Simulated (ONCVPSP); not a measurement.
# Rn (Z = 86), ONCV: configuration errors across variants

* Element: Rn
* Generator: ONCVPSP 4.0.1
* Type: optimised norm-conserving Vanderbilt (ONCV)
* Functional: LDA (Perdew-Zunger)
* Relativity: scalar-relativistic
* Frozen core: [Xe] 4f14 5d10
* Valence charge: 8
* Reference configuration: 6s2 6p4 (charge +2)
* Partial waves: 6s: rc 1.50 bohr, ncon 4, nbas 9, qcut 3.4 1/bohr, 1 projector; 6p: rc 1.60 bohr, ncon 3, nbas 6, qcut 4.2 1/bohr, 2 projectors, debl 2.4 Ha
* Local potential: polynomial inside 1.20 bohr (lpopt 5, dvloc0 2 Ha)
* Core correction: none

All-electron excitation energies from the reference (eV): (1) 6s2 6p6 -32.562; (2) 6s2 6p5 -20.616; (3) 6s2 6p3 29.994; (4) 6s1 6p6 -5.528.

5 further variants failed, have other tests or another functional or relativity, and are left out.

A true bound ghost makes a file unfit for plane-wave use even where its test errors are small: the radial tests pick states by their node count and pass the ghost by.

Errors AE − PS in meV (a dash: test not solved or not reliable):

```
    change  (1)  (2)   (3)  (4)  bound ghosts  GHOST(+) flags above zero
      base  +45  +22  -7.8  +33             s                          p
s: nproj 2  +43  +21  -9.0  +33             s                          p
 p: nbas 8  +48  +24  -9.9  +36             s                          p
```

(1) Give the same row for: s: rc 1.9.

Results:

(1) +46, +22, -6.7, +27; bound ghosts: s; GHOST(+) flags above zero: p.

Cost: 4 timed runs behind this took 2.7 to 3.3 s of wall time each, on one thread (processor not recorded).
